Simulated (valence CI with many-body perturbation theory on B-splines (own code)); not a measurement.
## Lv LXXXV: what the settings do

Calculated by valence CI with perturbative core correlation (CI+MBPT): four valence electrons over a frozen Dirac-Fock core [Ar] 3d10, a basis of 6 s, 6 p, 5 d, 3 f, 1 g functions for each j, with the one-electron correlation potential Σ1 (screened to all orders), the two-electron term Σ2, the three-electron term Σ3, Breit, model QED; selected single and double excitations, second order for the rest, scaled by the run's own slope (own B-spline code, finite nucleus).

The last digits are not significant, and no measured levels were compared; by estimate large intervals hold to a few tenths of a per cent, small ones and those within an open d or f shell to about a per cent. The start configuration was taken from a lighter ion of the sequence.

The reference run has the lowest level (4s^2 4p1/2^2) J=0 and an ionisation energy of 8533.85 eV. Its largest variational space holds 9993 state functions.

Levels are named by their leading jj configuration (3d3/2^4 stands for four electrons in 3d with j = 3/2), which in mixed levels can hold well under half, so a name can repeat and another be missing.

Changed runs:
A. highest l with Σ1, explicit Σ2 and valence Breit (higher l get mean screening factors) 3 → 1
B. hole-hole ladder in Σ2 on → off; orbitals per symmetry with explicit Σ2 and valence Breit (the others get mean screening factors) 5 → 1
C. highest l with Σ1, explicit Σ2 and valence Breit (higher l get mean screening factors) 3 → 0; averaging of valence orbitals over low configurations on → off
D. highest l in the core sums 6 → 2 (bad on purpose)

Excitation energies of the reference run in cm⁻¹, and shifts in cm⁻¹:

```csv
Level,Reference,A,B,C,D
(4s^2 4p1/2 4p3/2) J=1,9487360,-24,-18,-3244,-2507
(4s^2 4p1/2 4p3/2) J=2,9543070,+32,-47,-452,-2165
(4s 4p1/2^2 4p3/2) J=2,11257400,-248,-55,-17743,-2483
(4s 4p1/2^2 4p3/2) J=1,11460100,-3753,+18,-12620,+2229
(4s^2 4p1/2 4d3/2) J=2,11993600,-69175,-138,+115,-1055
(4s^2 4p1/2 4d3/2) J=1,12290200,-69258,-28,+10846,+8641
(4s^2 4p1/2 4d5/2) J=2,13782900,-73501,-82,+5703,+3543
(4s 4p1/2^2 4d3/2) J=1,13783400,-72355,-30,-19222,-485
(4s^2 4p1/2 4d5/2) J=3,13805500,-70348,-92,+7729,+2689
(4s 4p1/2^2 4d3/2) J=2,13849100,-70488,-35,-16405,-191
(4s 4p1/2^2 4d5/2) J=3,15534900,-70162,-115,-9382,+2633
(4s 4p1/2^2 4d5/2) J=2,15656300,-73870,+7.3,-9989,+4104
Ionisation energy (eV),8533.85,-0.033,+0.0062,+12.18,-0.72
```

Time and hardware: 5 timed runs behind this took 12 to 22 s of wall time each (median 14 s), on one thread of Arm Neoverse V2. The hosts were shared with other jobs, which can slow a run.
